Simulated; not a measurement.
Cost and result for the atomization energy of `C1[CH2][GeH2][CH2]1` (12 atoms, 12 bonds).

Cartesian coordinates in Å:
```
C -0.154 0.212 1.068
C 0.102 1.219 -0.078
Ge -0.122 -0.281 -1.346
C 0.203 -1.139 0.405
H -1.217 0.219 1.326
H 0.399 0.424 1.988
H -0.559 2.084 -0.116
H 1.137 1.568 -0.091
H -1.554 -0.454 -1.889
H 0.885 -0.473 -2.498
H -0.384 -2.001 0.720
H 1.264 -1.378 0.512
```

Total charge 0; spin multiplicity 1. Correlated methods include outer-core shells of Ge, which these sets cover unevenly. Scalar relativity is left out up to krypton. All single points use the PBE0-D4/def2-TZVP geometry. Program: an electronic-structure code. All runs use 4 threads of an Arm Neoverse V1 on a shared host. Times are those of one run each, without the atoms' runs, and a repeat can differ threefold. Electronic energies, without spin–orbit coupling; frozen cores. CCSD(T)/CBS adds CCSD(T) − MP2 in def2-TZVPP to the MP2 limit, and its time is that of the two runs behind it. T1 = 0.010. With those shells the extrapolation isn't a true limit. B3LYP takes the VWN-RPA correlation (the form of Gaussian; ORCA's B3LYP/G).

CCSD(T)/CBS is a level of theory with its own doubt, some kJ/mol a heavy atom from the limit and from the frozen cores, so smaller differences don't rank the functionals.

| level | functions | atomization (kcal/mol) | difference from CCSD(T)/CBS | per bond |
| --- | --- | --- | --- | --- |
| PBE0-D4/def2-TZVPP | 253 | 1046.7 | 2.5 | 0.2 |
| CCSD(T)/CBS(def2) | – | 1044.2 | 0.0 | 0.0 |
| B3LYP-D4/def2-TZVPP (with forces) | 253 | 1038.8 | -5.4 | -0.4 |
| PBE-D4/def2-TZVPP (with forces) | 253 | 1056.0 | 11.8 | 1.0 |
| ωB97X-V/def2-TZVPP | 253 | 1045.7 | 1.5 | 0.1 |
| MP2/def2-QZVPP | 500 | 1041.8 | -2.4 | -0.2 |
| CCSD(T)/def2-TZVPP | 253 | 1023.9 | -20.3 | -1.7 |
| r2SCAN-D4/def2-TZVPP (with forces) | 253 | 1044.4 | 0.2 | 0.0 |
| B2PLYP/def2-TZVPP | 253 | 1030.2 | -14.0 | -1.2 |
| ωB97M-V/def2-TZVPP (with forces) | 253 | 1041.9 | -2.3 | -0.2 |

Q: Order the runs by time, with rough figures. (Estimate.)

A: Computed: PBE-D4/def2-TZVPP (with forces) 3.1 s; PBE0-D4/def2-TZVPP 3.6 s; B3LYP-D4/def2-TZVPP (with forces) 6 s; r2SCAN-D4/def2-TZVPP (with forces) 6.5 s; B2PLYP/def2-TZVPP 6.5 s; ωB97X-V/def2-TZVPP 8.5 s; ωB97M-V/def2-TZVPP (with forces) 13 s; MP2/def2-QZVPP 32 s; CCSD(T)/def2-TZVPP 3.6 min; CCSD(T)/CBS(def2) 4.1 min.

In def2-TZVPP, CCSD(T) changes the Hartree–Fock value by +246.4 kcal/mol (the triples alone add +13.0 kcal/mol) and MP2 changes it by +252.6 kcal/mol; breaking electron pairs costs correlation energy, which Hartree–Fock lacks. The D4 term adds +8.9 kcal/mol with B3LYP and +4.6 kcal/mol with PBE0; it sums over pairs of atoms, weighted by their polarisabilities, and B3LYP, whose exchange is more repulsive, gets the larger term. From PBE to PBE0 (25 % exact exchange), in def2-TZVPP and without D4, the atomization energy moves by −8.4 kcal/mol: exact exchange takes away binding that semilocal exchange gives to molecules.

For some Ge, Se and Sn compounds the MP2-based and the directly extrapolated limit differ by 10 to 25 kJ/mol.
